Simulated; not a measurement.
A set of 12 reactions (redistribution), with CCSD(T)/CBS values in kJ/mol:

| reaction | ΔE |
| --- | --- |
| `C[O][Zr]([Cl])([NH]C(C)C)[O]C` + `[NH2][AlH][Cl]` → `C[O][Zr]([NH2])([Cl])[O]C` + `CC(C)[NH][AlH][Cl]` | 12.0 |
| `C[SiH2][Se]C` + `[F][Zr]([F])([F])[Cl]` → `C[Se][Zr]([F])([F])[Cl]` + `C[SiH2]F` | 1.7 |
| `O=C[SiH2][SiH3]` + `N[CH]([AlH2])[SiH3]` → `O=C[SiH2][SiH2][AlH2]` + `NC[SiH3]` | -18.0 |
| `C[SiH](Cl)N[SiH2]Cl` + `N[SiH2]F` → `C[SiH](F)Cl` + `N[SiH2]N[SiH2]Cl` | 8.7 |
| `[GeH3][SbH2]` + `C[Se]BCl` → `C[Se][GeH3]` + `Cl[BH][SbH2]` | 70.5 |
| `C[SiH](F)Br` + `[CH3][In]([Cl])[I]` → `C[SiH](Cl)Br` + `[CH3][In]([F])[I]` | 97.4 |
| `[GeH3][SbH2]` + `OC(O)[SiH3]` → `O[CH]([SiH3])[GeH3]` + `[OH][SbH2]` | 19.7 |
| `[OH][Sn]([OH])([F])[Br]` + `OB(O)F` → `[OH][Sn]([OH])([F])[F]` + `OB(O)Br` | 116.3 |
| `O[SiH](F)NBS` + `OB(O)[SiH2]F` → `OB(O)BS` + `O[SiH](F)N[SiH2]F` | 12.7 |
| `N[SiH](S)[GaH2]` + `[NH2][GeH2][F]` → `[F][GeH2][GaH2]` + `N[SiH](N)S` | -58.8 |
| `FB(F)OP` + `O=C=[N][AlH2]` → `O=C=NB(F)F` + `[AlH2][O]P` | 25.0 |
| `C[SiH](F)Br` + `C[SiH2][AlH][F]` → `F[SiH](F)Br` + `[CH3][AlH][SiH2]C` | 56.4 |

Calculated with an electronic-structure code (gas phase, PBE0-D4/def2-TZVP geometries, no zero-point term in ΔE). CCSD(T)/CBS is the MP2 limit (def2-TZVPP, def2-QZVPP) plus CCSD(T) − MP2 in def2-TZVPP, frozen cores. DFT in def2-TZVPP. B3LYP here is the variant with VWN-RPA as its local correlation; programs differ in this. Elements past krypton have def2 core potentials. For Br, Ga, Ge, I, In, Sb, Se, Sn, Zr outer-core shells are correlated without core-valence functions, which leaves a few kJ/mol of doubt a bond. Scalar relativity is left out up to krypton. One conformer a species, not always the lowest. Close contacts that the SMILES don't draw, and that count in the energies: H···Zr 2.72 Å in `C[Se][Zr]([F])([F])[Cl]`; Ga···S 2.70 Å in `N[SiH](S)[GaH2]`.

(1) Give the mean, mean absolute and largest difference (level minus CCSD(T)/CBS, kJ/mol) for: PBE-D4, r2SCAN-D4, PBE0-D4, B3LYP-D4, ωB97M-V, PBE0, B3LYP, HF/def2-TZVPP, MP2/def2-TZVPP, CCSD/def2-TZVPP, CCSD(T)/def2-TZVPP, HF/def2-QZVPP, SCS-MP2/def2-QZVPP, HF/CBS(def2). (Estimate.)

The largest T1 diagnostic in the set is 0.017, for `[F][Zr]([F])([F])[Cl]` (customary mark 0.02).

CCSD(T)/CBS is a level of theory with its own doubt, and the functionals carry their triple-zeta basis error, so these figures describe this set and don't rank the functionals.

## Answers

(1) The calculation gave: 
| level | mean | mean absolute | largest |
| --- | --- | --- | --- |
| PBE-D4 | 1.8 | 8.5 | 17.1 |
| r2SCAN-D4 | 1.3 | 4.2 | 10.7 |
| PBE0-D4 | 2.6 | 5.7 | 18.5 |
| B3LYP-D4 | 1.5 | 4.1 | 9.3 |
| ωB97M-V | 1.5 | 3.5 | 9.5 |
| PBE0 | 1.9 | 6.5 | 20.4 |
| B3LYP | 0.3 | 6.1 | 12.7 |
| HF/def2-TZVPP | 0.5 | 11.4 | -31.0 |
| MP2/def2-TZVPP | 1.1 | 2.4 | -5.9 |
| CCSD/def2-TZVPP | 0.7 | 3.1 | 7.3 |
| CCSD(T)/def2-TZVPP | 0.8 | 1.9 | 5.7 |
| HF/def2-QZVPP | -0.4 | 10.9 | -33.4 |
| SCS-MP2/def2-QZVPP | -0.7 | 2.2 | 5.7 |
| HF/CBS(def2) | -0.5 | 10.9 | -33.7 |

Wall-clock times of runs on species here (5 to 24 atoms): PBE-D4/def2-TZVPP single point (46 runs), 0.9 to 23 s each on 2 to 4 threads, plus one NVIDIA H100 GPU for 6 of the runs; B3LYP-D4/def2-TZVPP single point (46 runs), 1.2 to 21 s each on 2 to 4 threads, plus one NVIDIA H100 GPU for 6 of the runs; B97M-V/def2-TZVPP single point (40 runs), 2.4 to 17 s each on 2 to 4 threads, plus one NVIDIA H100 GPU for 4 of the runs; CCSD(T)/def2-QZVPP single point (2 runs), 8 to 14 s each on one NVIDIA H100 GPU, with 2 threads; PBE0-D4/def2-TZVP relaxation (46 runs), 8 s to 3.8 min each on 2 to 4 threads, plus one NVIDIA H100 GPU for 7 of the runs; PBE0-D4/def2-TZVP vibrational analysis (38 runs), 23 s to 4.4 min each on 2 to 4 threads, plus one NVIDIA H100 GPU for 3 of the runs. They ran on various AMD EPYC, Arm Neoverse and Intel Xeon processors (where recorded). Some hosts and some GPUs were shared with other jobs. The program was a development build.
